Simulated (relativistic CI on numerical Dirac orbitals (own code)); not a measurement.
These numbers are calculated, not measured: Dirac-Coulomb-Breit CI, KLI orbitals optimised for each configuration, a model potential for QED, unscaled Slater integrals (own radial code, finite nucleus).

The strongest absorption lines from the ground level of an ion, among the configurations computed and to levels below about 8120 eV (vacuum wavelength in Å, gf): 1.8667 (3.6), 2.2955 (0.75), 2.2967 (0.66), 2.2999 (0.55), 4.1338 (2), 4.1411 (0.49), 12.777 (1.2), 12.874 (0.74).

Which ion is it?
A. Mt⁹²⁺
B. Mt⁹⁰⁺
C. Mt⁸⁸⁺
D. Lv⁹⁷⁺

B. Mt⁹⁰⁺ has 19 electrons and the ground level 3s2 3p6 3d 2D_3/2; the strongest line goes to 3s2 3p6 4f 2F°_5/2. The pattern of lines fixes the number of electrons, and along that sequence the line energies rise steadily with the charge (about as its square where n changes within one kind of shell, about linearly where n is kept but much faster in heavy ions where fine structure, which grows about as Z⁴, sets the gap, and irregularly where shells cross), which fixes Z. Configurations outside the model, such as inner-shell arrays, can give stronger lines. At this charge energies of transitions that change n are usually good to better than 1 %, and those within a shell (Δn = 0) to a few per cent.

LS names give the leading component of a level, which can be under half, so a name can repeat, a term be missing and a line seem to break the LS rules.

Time and hardware: the calculation behind this needed 0.43 s on one thread of Intel Xeon 6975P-C (Granite Rapids). The host was shared with other jobs, which can slow a run.
